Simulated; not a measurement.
Correlation energies from several functionals, in hartree. Species: Ca [Ar] 4s2; No [Rn] 5f14 7s2. All-electron calculation, non-relativistic Kohn-Sham, r2SCAN, spin-polarised, spherical densities, point nucleus; meta-GGA in the generalised Kohn-Sham scheme. Program: a radial shooting solver on a logarithmic mesh with Libxc functionals. Every spin shell is full or empty, so the densities are truly spherical. Functionals are evaluated on that one density, not self-consistently.

| functional | Ca | No |
|---|---|---|
| PW92 | -1.5758 | -10.973 |
| PZ | -1.5733 | -10.987 |
| PBE | -0.77471 | -6.6177 |
| PBEsol | -0.90035 | -7.3637 |
| P86 | -0.88953 | -7.4076 |
| PW91 | -0.84742 | -7.0750 |
| OP (B88) | -0.79599 | -5.5650 |
| TPSS | -0.78014 | -6.6150 |
| revTPSS | -0.79990 | -6.6640 |
| SCAN | -0.77112 | -6.6863 |
| r2SCAN | -0.77833 | -6.6915 |
| B95 | -0.91184 | -8.2702 |

Run times: of two timed runs behind this, the shorter needed 0.22 s of wall time and the longer 0.51 s, on one thread (processor not recorded).
